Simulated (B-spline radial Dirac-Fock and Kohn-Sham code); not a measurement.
**How the binding energies of Cm⁺ add up**

System: the Cm⁺ ion in the configuration [Rn] 5f6 7s2 7p1 (not the ground configuration); nuclear rms radius 5.8153 fm (A = 247).

These are calculated numbers from a radial finite-basis atomic code; the model is Dirac-Fock energy differences between relaxed states, corrected for Breit and QED terms. No correlation. Energies are counted from the vacuum level.

All terms are in eV, carry their sign (relaxation lowers the binding energy) and add up to the binding energy; ⟨r⟩ is the mean radius of the orbital in the initial state.

```
subshell  −ε (Koopmans)  relaxation    Gaunt  retardation  self-energy  vacuum polarisation  binding energy  ⟨r⟩ (bohr)
       K       129221.6     -109.68  -617.48        60.03      -406.74               108.30        128256.0       0.013
      L1        24746.4      -66.02   -76.77         6.06       -68.48                17.71         24558.9       0.053
      L2        23873.4      -72.19  -128.99        11.86        -7.46                 2.43         23679.0       0.043
      L3        19129.2      -65.21   -79.81        19.48        -6.34                -0.52         18996.8       0.053
      M1         6437.1      -38.06   -15.45         1.24       -16.09                 4.17          6372.9       0.138
      M2         6039.5      -39.79   -25.85         1.91        -2.16                 0.63          5974.2       0.129
      M3         4923.6      -35.94   -15.47         3.99        -1.69                -0.17          4874.3       0.148
      M4         4303.8      -39.84   -11.49         1.14         1.01                -0.19          4254.4       0.128
      M5         4084.6      -38.60    -8.08         1.25         0.46                -0.17          4039.5       0.134
      N1         1744.0      -18.55    -3.60         0.29        -4.33                 1.13          1719.0       0.298
      N2         1561.1      -18.78    -6.14         0.43        -0.48                 0.16          1536.3       0.296
      N3         1260.3      -16.76    -3.28         0.97        -0.37                -0.06          1240.8       0.332
      N4          970.3      -17.14    -1.91         0.15         0.32                -0.06           951.6       0.328
      N5          915.4      -16.56    -1.08         0.19         0.19                -0.06           898.1       0.338
      N6          533.0      -17.59     0.06        -0.11         0.29                -0.05           515.6       0.324
      N7          518.4      -17.28     0.44        -0.10         0.24                -0.05           501.6       0.330
      O1          426.3       -8.15    -0.78         0.05        -1.09                 0.29           416.6       0.617
      O2          350.5       -7.86    -1.33         0.08        -0.07                 0.03           341.3       0.639
      O3          276.0       -6.79    -0.61         0.21        -0.05                -0.02           268.7       0.715
      O4          161.6       -6.03    -0.20         0.01         0.11                -0.02           155.5       0.790
      O5          150.2       -5.72    -0.04         0.02         0.08                -0.02           144.5       0.817
    O6,7          29.47       -3.54     0.17        -0.03         0.06                -0.01           26.12       1.158
      P1          82.21       -2.29    -0.13         0.01        -0.22                 0.06           79.64       1.344
      P2          56.55       -2.11    -0.21         0.01         0.00                 0.00           54.24       1.474
      P3          42.60       -1.62    -0.07         0.03         0.01                -0.01           40.93       1.694
      Q1          14.58       -0.27    -0.01         0.00        -0.03                 0.01           14.28       3.390
    Q2,3           9.52       -0.11    -0.01         0.00         0.01                 0.00            9.41       4.564
```

For the deepest level, K (1s), the Breit terms make up -0.435 % of the binding energy, QED -0.233 % and orbital relaxation -0.086 %.

Spin-orbit splittings: 2p 4682.3 eV, 3p 1099.9 eV, 3d 214.9 eV, 4p 295.5 eV, 4d 53.53 eV, 4f 13.97 eV, 5p 72.58 eV, 5d 11.00 eV.
